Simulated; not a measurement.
The numbers below are computed, except where a source is named.
Q: Numerical settings for neutral plutonium, [Rn] 5f6 7s2. Level of theory: scalar-relativistic Kohn-Sham, BLYP, spin-unpolarised, spherical densities, finite nucleus; Fermi nuclear charge, rms radius 5.8948 fm (a radial shooting solver on a logarithmic mesh with Libxc functionals). The defaults (mesh step 0.008 in ln r, mesh end at 40 bohr or more with all orbitals vanishing there, Anderson mixing 0.5 over 9 steps, residual threshold near 1e-9 with the energy settled to 1e-9 hartree or 1e-11 of itself, here a cap of 84 iterations) give E = -29550.439 hartree and 5f at -1.767 eV in 16 iterations. Run on one thread of a shared host, so times are rough (Arm Neoverse N1): 0.25 s of CPU time, 0.25 s wall, 16 iterations on 2440 mesh points. One setting is changed at a time: mesh step in ln r 0.02; mesh step in ln r 0.05; mesh step in ln r 0.12; residual threshold 1e-16; residual threshold 0.001; mixing 1.5; linear mixing, mixing 1; linear mixing, mixing 0.8; mixing history 20; iteration cap 5. Which runs fail to converge, and which converge to a wrong energy?

A: Not converged within the cap: mesh step in ln r 0.12; residual threshold 1e-16; linear mixing, mixing 1; linear mixing, mixing 0.8; iteration cap 5. No run marked as converged misses the energy by more than 1 mhartree.
